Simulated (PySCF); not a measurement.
Input for PySCF:
```python
from pyscf import gto, scf, dft

mol = gto.Mole()
mol.atom = '''
    C     1.17486600   -0.47772752    0.64346424
    C     0.78808183    0.81384632    0.85974479
    C    -0.27270495    1.14091680   -0.16480281
    C    -1.32582170    0.24940099    0.45008430
    C    -0.93903754   -1.04217285    0.23380375
    C     0.36763190   -0.99733600   -0.52286403
    C     0.18725884    0.28323646   -1.35653456
    H     1.88225086   -1.06032231    1.20773834
    H     1.12040016    1.48369710    1.63374723
    H    -0.52038085    2.18306297   -0.32266910
    H    -2.18604264    0.60082512    0.99298053
    H    -1.42419194   -1.94319429    0.56697164
    H     0.70397232   -1.90537355   -1.00729843
    H    -0.57381316    0.18453533   -2.12817486
    H     1.11615896    0.63578433   -1.80066947
'''
mol.basis = '6-31g'
mol.charge = 1
mol.spin = 1
mol.verbose = 4
mol.build()

mf = dft.UKS(mol)
mf.xc = 'm062x'
mf.kernel()
```

What does this run give for the Mulliken (on the basis functions themselves) charges in atom order, nuclear repulsion energy, <S^2>, HOMO energy?


The Mulliken (on the basis functions themselves) charges in atom order is C1 -0.05, C2 -0.05, C3 -0.35, C4 -0.05, C5 -0.05, C6 -0.35, C7 -0.20, H8 0.28, H9 0.28, H10 0.25, H11 0.28, H12 0.28, H13 0.25, H14 0.23, H15 0.23, the nuclear repulsion energy comes out as 291.7053 Eh and the <S^2> is 0.752. The HOMO energy comes out as -13.49 eV.

These values belong to the state on which the SCF converged, which isn't shown to be the lowest.
